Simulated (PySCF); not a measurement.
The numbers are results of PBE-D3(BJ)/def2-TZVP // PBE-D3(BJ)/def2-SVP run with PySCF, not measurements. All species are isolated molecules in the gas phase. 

Reference species (SMILES): `c1c2c(ccc1)=CC(=O)C=2` (neutral, multiplicity 1).

```
Item                                                Value
------------------------------------------------  -------
adiabatic ionisation energy (no zero-point term)  7.60 eV
HOMO–LUMO gap                                     0.81 eV
```

Changed species: `S=C1C=c2c(cccc2)=C1` (E = C(=S); the reference has E = C(=O)).

Question: What does the change do to the adiabatic ionisation energy (no zero-point term) and HOMO–LUMO gap?

Answer: the adiabatic ionisation energy (no zero-point term) decreases by 0.26 eV, to 7.34 eV; the HOMO–LUMO gap falls by 0.41 eV, to 0.40 eV.
